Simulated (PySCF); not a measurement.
# Steps of a relaxation of [Yb(MeCN)]2+

[Yb(MeCN)]2+ (singlet in the valence; each metal's 4f electrons, 14 of them, lie in its core potential, out of spins and levels). PySCF 2.14.0, RKS PBE0, Yb lcecp-0-SVP with ECP60, N def2-SVP, C def2-SVP, H def2-SVP; non-relativistic Hamiltonian with scalar-relativistic core potentials where named; density fitting; no spin-orbit coupling. Origin of the start: template. Columns: position (Å) and force (eV/Å). Energies are counted from the last step; some of the 7 steps are shown. Forces carry noise of the integration grid, about 0.01 to 0.03 eV/Å.

Run from Python with OMP_NUM_THREADS=2. Where DIIS fails, smearing, a level shift and second-order steps follow.
It took 17 s on 2 threads of Arm Neoverse V1, with other jobs on the host, from the converged density of the start.

```xyz
7
step 0  E = 0.194 eV
Yb    0.0000    0.0000   -0.7525     0.00    0.00    1.18
N     0.0000    0.0000    1.8650     0.00    0.00   -1.21
C    -0.0001    0.0000    3.0250     0.00    0.00    0.72
C    -0.0001    0.0000    4.4850     0.00    0.00   -1.04
H    -1.0277    0.0000    4.8483    -0.39    0.00    0.11
H     0.5138   -0.8900    4.8483     0.20   -0.34    0.11
H     0.5138    0.8900    4.8483     0.20    0.34    0.11
```

```xyz
7
step 2  E = 0.011 eV
Yb    0.0000    0.0000   -0.5077     0.00    0.00   -0.15
N     0.0000    0.0000    1.8410     0.00    0.00   -0.39
C    -0.0001    0.0000    3.0005     0.00    0.00    0.12
C    -0.0001    0.0000    4.4215     0.00    0.00    0.85
H    -1.0466    0.0000    4.8039     0.32    0.00   -0.15
H     0.5232   -0.9064    4.8040    -0.16    0.28   -0.15
H     0.5232    0.9063    4.8040    -0.16   -0.28   -0.15
```

```xyz
7
step 4  E = 0.000 eV
Yb    0.0000    0.0000   -0.5318     0.00    0.00    0.04
N     0.0000    0.0000    1.8403     0.00    0.00   -0.11
C    -0.0001    0.0000    3.0028     0.00    0.00    0.06
C    -0.0001    0.0000    4.4368     0.00    0.00    0.01
H    -1.0398    0.0000    4.8063     0.01    0.00    0.00
H     0.5198   -0.9005    4.8064    -0.01    0.01    0.00
H     0.5198    0.9004    4.8064    -0.01   -0.01    0.00
```

Question: Where does the relaxation end?

Answer: It converges at step 6 in C3v:
```xyz
7
step 6  E = 0
Yb    0.0000    0.0000   -0.5281
N     0.0000    0.0000    1.8391
C    -0.0001    0.0000    3.0022
C    -0.0001    0.0000    4.4363
H    -1.0394    0.0000    4.8059
H     0.5196   -0.9001    4.8059
H     0.5196    0.9001    4.8059
```

Question: How did the contacts change?

Answer: 
| contact | start (Å) | end (Å) |
| --- | --- | --- |
| Yb1–N2 (MeCN) | 2.618 | 2.367 |


An lcecp potential fixes the number of 4f electrons, so in runs with it no electron can move into or out of that shell.
